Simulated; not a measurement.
Reactions of GeH$_{4}$OSe, SMILES `[OH][GeH2][SeH]`.

Gas-phase electronic energies from the program, PBE0-D4/def2-TZVP geometries. CCSD(T)/CBS adds triple-zeta CCSD(T) − MP2 to the extrapolated MP2 energy (def2 sets, frozen cores). This one scheme is used for every species. Functionals use def2-TZVPP. def2 core potentials past Kr. For Ga, Ge, In, Se outer-core shells are correlated without core-valence functions, which leaves a few kJ/mol of doubt a bond. Scalar relativity is left out up to krypton. Each species was taken in one conformer, which may not be the lowest.

```tsv
reaction	CCSD(T)/CBS(def2) (kcal/mol)
`[OH][GeH2][SeH]` + `CO[SiH2]F` → `F[SiH2]OC[SeH]` + `[OH][GeH3]`	26.0
`[OH][GeH2][SeH]` + `[Cl][InH2]` → `[Cl][InH][SeH]` + `[OH][GeH3]`	?
`[OH][GeH2][SeH]` + `C[SiH](O)O` → `C[SiH](O)[O][GeH2][OH]` + H₂Se	?
`[OH][GeH2][SeH]` + `CC=N` → `C[C](=N)[GeH2][OH]` + H₂Se	17.9
`[OH][GeH2][SeH]` + `C[SiH](O)Cl` → `[OH][GeH2][CH2][SiH](O)Cl` + H₂Se	12.3
`[OH][GeH2][SeH]` + `[CH3][GaH][F]` → `[CH3][Ga]([F])[SeH]` + `[OH][GeH3]`	-10.4
`[OH][GeH2][SeH]` + `[SiH3]S` → `[OH][GeH2][SiH2]S` + H₂Se	12.1
`[OH][GeH2][SeH]` + H₂ → H₂Se + `[OH][GeH3]`	12.1
`[OH][GeH2][SeH]` + `C[O][GeH]([F])[F]` → `C[O][Ge]([F])([F])[SeH]` + `[OH][GeH3]`	?
```

Problem. Fill in the missing values. (Best estimate.)

Solution. The calculation gave: `[OH][GeH2][SeH]` + `[Cl][InH2]` → `[Cl][InH][SeH]` + `[OH][GeH3]`: -11.5 kcal/mol; `[OH][GeH2][SeH]` + `C[SiH](O)O` → `C[SiH](O)[O][GeH2][OH]` + H₂Se: +0.8 kcal/mol; `[OH][GeH2][SeH]` + `C[O][GeH]([F])[F]` → `C[O][Ge]([F])([F])[SeH]` + `[OH][GeH3]`: +3.4 kcal/mol.

Largest T1 diagnostic: 0.014, for `[Cl][InH2]`.

Wall-clock times of runs on species here (2 to 14 atoms): PBE0-D4/def2-TZVPP single point (20 runs), 0.05 to 5.5 s each on 2 to 4 threads, plus one NVIDIA H100 GPU for 3 of the runs; PBE0-D4/def2-TZVP vibrational analysis (15 runs), 0.15 s to 3.4 min each on 2 to 4 threads, plus one NVIDIA H100 GPU for one of the runs. They ran on various AMD EPYC, Arm Neoverse and Intel Xeon processors (where recorded). Some hosts and some GPUs were shared with other jobs. The program was a development build.
